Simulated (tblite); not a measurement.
C6H7FOS2.
Z-matrix (Å and degrees, GFN2-xTB geometry), rows numbered from 1:
```
O 
C   1  1.1969
C   2  1.5117  1  124.14
F   3  1.3718  2  109.26  1  -176.98
C   3  1.5486  2  112.00  1   -52.44
C   5  1.5020  3  109.54  2   177.75
C   6  1.3284  5  127.89  3   110.84
S   7  1.7508  6  128.27  5     1.47
S   8  2.0500  7  101.70  6   -20.90
C   5  1.5266  3  112.93  2   -54.08
H   2  1.1045  1  122.84  3  -179.91
H   3  1.1006  2  108.78  1    67.70
H   5  1.0984  3  104.75  2    61.89
H   6  1.0818  5  114.33  3   -67.95
H   7  1.0781  6  120.98  5   177.80
H  10  1.0903  5  110.15  3   169.92
H  10  1.0886  5  111.20  3    48.67
```

Computed with GFN2-xTB (tblite): harmonic, unscaled wavenumbers at the GFN2-xTB geometry, gas phase. This tight-binding method is rough: wavenumbers can miss measured ones by several per cent, in bad cases by 10 to 20. One conformer, not necessarily the lowest.

Harmonic wavenumbers (cm⁻¹): 28.1, 66.2, 95.8, 129.7, 171.8, 195.9, 277.4, 290.7, 336.2, 391.7, 448.8, 507.4, 549.2, 590.4, 668.0, 702.2, 723.7, 779.1, 822.0, 878.1, 885.0, 909.8, 971.5, 1033.5, 1061.7, 1105.8, 1144.7, 1171.8, 1192.1, 1229.0, 1248.8, 1265.4, 1301.7, 1306.0, 1346.1, 1431.9, 1656.9, 1792.5, 2810.3, 2878.0, 2906.9, 2985.5, 3013.9, 3055.4, 3093.1.

A = 1941, B = 682.1, C = 627.6 MHz; mass 177.992 u (most abundant isotopes); point group C1, symmetry number 1.

Question: What is the zero-point energy?

Answer: Half the sum of the wavenumbers: 25725 cm⁻¹ = 307.74 kJ/mol.

Question: Give the ideal-gas entropy at 298.15 K and 1 bar in the rigid-rotor, harmonic-oscillator model (classical rotation).

Answer: Translation 173.48, rotation 126.93, vibration 131.53: S = 431.9 J/(mol K).

Question: And Cp and H(298.15 K) − H(0)?

Answer: Cp = 164.27 J/(mol K), of which vibrations give 131.01 (their classical limit is 45 R = 374.2); H(298.15 K) − H(0) = 29.94 kJ/mol without the zero-point energy, 20.02 from vibrations.

Question: Blend soft modes into free rotors: weight 1/[1 + (100 cm⁻¹/ν̃)⁴] for the oscillator and the rest for a rotor with moment μB/(μ + B), μ = h/(8π²ν), B = 10⁻⁴⁴ kg m². What vibrational entropy results?

Answer: 118.56 J/(mol K) in place of 131.53, which changes −T·S at 298.15 K by +3.87 kJ/mol.

Question: Which modes carry the vibrational entropy at 298.15 K?

Answer: 28.1 cm⁻¹: 24.93; 66.2 cm⁻¹: 17.84; 95.8 cm⁻¹: 14.80; 129.7 cm⁻¹: 12.34; 171.8 cm⁻¹: 10.11; 195.9 cm⁻¹: 9.08 J/(mol K); the other 39 give 42.42 together.

Hindered rotation and anharmonicity are outside this model. Other conformers, if any are populated, would add a mixing term that is left out. The structure is chiral; the term R ln 2 for an equal mix with its mirror image is left out.

The GFN2-xTB harmonic vibrations run behind this (17 atoms in its input) took 3 s on one thread of Intel Xeon at 2.5 GHz, with a peak memory of 0.18 GiB. The host was shared with other jobs, which can slow a run.
